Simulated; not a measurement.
Start from `NC/N=C/S` and change one atom or group (the configuration at the double bond changes too) to get `[SiH3]/N=C\S`.

PBE0-D4/def2-TZVP geometries, multiplicity 1. Each molecule was computed in one conformer, which needn't be the lowest.

```tsv
property	`NC/N=C/S`
size of the dipole moment (B3LYP/def2-TZVPP) / D	1.98
HOMO–LUMO gap (PBE0/def2-TZVPP) / eV	6.67
HOMO–LUMO gap (ωB97M-V/def2-TZVPP) / eV	11.04
LUMO energy (ωB97M-V/def2-TZVPP) / eV	1.82
HOMO energy (PBE0/def2-TZVPP) / eV	-7.01
HOMO energy (PBE/def2-TZVPP) / eV	-5.69
```

What does the change do to each property? (An estimate is asked.)

The program gave:
| property | `[SiH3]/N=C\S` | shift |
| --- | --- | --- |
| size of the dipole moment (B3LYP/def2-TZVPP) / D | 0.82 | -1.16 |
| HOMO–LUMO gap (PBE0/def2-TZVPP) / eV | 6.28 | -0.39 |
| HOMO–LUMO gap (ωB97M-V/def2-TZVPP) / eV | 10.65 | -0.39 |
| LUMO energy (ωB97M-V/def2-TZVPP) / eV | 1.14 | -0.68 |
| HOMO energy (PBE0/def2-TZVPP) / eV | -7.28 | -0.27 |
| HOMO energy (PBE/def2-TZVPP) / eV | -5.96 | -0.27 |

With PBE0 the HOMO falls by 0.27 eV and the LUMO falls by 0.66 eV, so the gap narrows by about 0.39 eV. PBE moves the HOMO by -0.27 eV and ωB97M-V by -0.30 eV. The zero-point energy changes by -80.7 kJ/mol with -6 modes. Dipoles are sizes alone; their direction can turn.

B3LYP here is the variant with VWN-RPA as its local correlation; programs differ in this.

Positive LUMOs are unbound, so they and the gaps depend on the basis.

Wall-clock times of runs on species here (9 to 11 atoms): PBE0-D4/def2-TZVPP single point (2 runs), 2.1 to 3.1 s each; B97M-V/def2-TZVPP single point (2 runs), 5.5 to 11 s each; PBE0-D4/def2-TZVP relaxation (2 runs), 20 to 26 s each; PBE0-D4/def2-TZVP vibrational analysis (2 runs), 1.9 to 2.1 min each. They ran on 2 to 4 threads of Arm Neoverse V2 (where recorded). Some hosts were shared, so the times are rough. The program was a development build.
